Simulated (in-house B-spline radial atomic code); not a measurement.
# Ionising the lawrencium ion Lr⁶⁺ with different functionals

Computed with a radial B-spline atomic code at the basis-set limit: scalar-relativistic (spin-free X2C) Hamiltonian, Fermi nucleus of rms radius 5.94651 fm, spin-polarised at highest spin, spherical fractional occupations for the functionals, the average over the highest-spin determinants for Hartree-Fock. The ionisation energy is the difference of two self-consistent energies, [Rn] 5f11 → [Rn] 5f10, without Breit or QED terms; ε is the level of the shell that loses the electron (its least bound occupied spin orbital). There is no spin-orbit coupling in this Hamiltonian.

Hybrids are left out here: with spherical fractional occupations of an open shell their exact exchange keeps a self-interaction that integer-occupation calculations don't have.

| method | rung | ΔSCF (eV) | -ε(5f) (eV) |
| --- | --- | --- | --- |
| Hartree-Fock | Hartree-Fock | 99.50 | 102.45 |
| LDA VWN5 | LDA | 103.02 | 92.83 |
| LDA PW92 | LDA | ? | ? |
| LDA exchange-only | LDA | 100.83 | 90.70 |
| PBE | GGA | ? | ? |
| PBEsol | GGA | 102.73 | 92.55 |
| BLYP | GGA | 102.36 | 92.19 |
| RPBE | GGA | 102.62 | 92.44 |
| PW91 | GGA | 102.76 | 92.58 |
| BP86 | GGA | 102.78 | 92.60 |
| AM05 | GGA | 102.80 | 92.61 |
| OLYP | GGA | 103.29 | 93.08 |
| TPSS | meta-GGA | 102.49 | 92.34 |
| SCAN | meta-GGA | 102.53 | 92.43 |
| r2SCAN | meta-GGA | 102.47 | 92.39 |
| M06-L | meta-GGA | 102.41 | 92.30 |
| revTPSS | meta-GGA | 102.54 | 92.38 |

What does PBE give?

ΔSCF 102.67 eV, and -ε(5f) = 92.49 eV.

What does LDA PW92 give?

ΔSCF 103.01 eV, and -ε(5f) = 92.82 eV.

How do they compare with the NIST value?

NIST lists 96 eV ± 2 (tabulated theory, ground level to ground level). Errors run from +3.50 to +7.29 eV. The correlated functionals all miss on the same side by more than they spread, so the cause is common to them (spin-orbit coupling, Breit-QED terms, multiplet and fine-structure energies, or a listed next ion that isn't the cheapest removal here) and closeness doesn't rank the functionals. Hartree-Fock also lacks correlation.

Cost: 17 timed runs behind this took 0.36 to 4.2 s of wall time each (median 0.41 s), on one thread (processor not recorded).
